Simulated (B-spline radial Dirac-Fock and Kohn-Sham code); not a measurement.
X-ray scattering factor of Au⁺

System: the Au⁺ ion in the configuration 1s2 2s2 2p6 3s2 3p6 3d10 4s2 4p6 4d10 4f14 5s2 5p6 5d9 6s1 (an excited configuration).

Model: configuration-average Dirac-Fock orbitals. Program: a B-spline atomic structure program. f₀ is the Fourier transform of the spherical electron density, S the Waller-Hartree incoherent function, and s = sin θ/λ. The electron scattering factor follows from the Mott-Bethe formula f_e = 0.023934 Å⁻¹·(Z − f₀)/s².

```
s (Å⁻¹)      f₀       S  f_e (Å)
      0  78.000   0.000        –
   0.05  77.084   1.087   18.338
    0.1  74.593   3.607   10.547
   0.15  71.104   6.406    8.399
    0.2  67.185   9.038    7.070
   0.25  63.219  11.517    6.043
    0.3  59.418  13.903    5.207
   0.35  55.877  16.220    4.518
    0.4  52.627  18.473    3.945
   0.45  49.662  20.658    3.468
    0.5  46.960  22.759    3.067
    0.6  42.217  26.630    2.445
    0.7  38.149  29.979    1.995
    0.8  34.571  32.840    1.662
    0.9  31.376  35.341    1.407
      1  28.521  37.601    1.208
    1.1  25.992  39.694    1.049
    1.2  23.785  41.657    0.918
    1.4  20.287  45.263    0.717
    1.6  17.821  48.518    0.572
    1.8  16.081  51.455    0.465
      2  14.771  54.058    0.384
    2.5  12.167  59.107    0.256
      3   9.824  62.558    0.184
    3.5   7.875  65.077    0.139
      4   6.487  67.043    0.108
      5   5.010  69.939    0.071
      6   4.243  71.935    0.050
```

f₀ starts at the number of electrons, 78, and has fallen to half at s ≈ 0.68 Å⁻¹. The sum of ⟨r²⟩ over the electrons is 50.99 bohr². For an ion f_e diverges as s goes to zero, because of the net charge.

Values without a named source are computed, but for edge energies of neutral atoms, which are taken from tables.
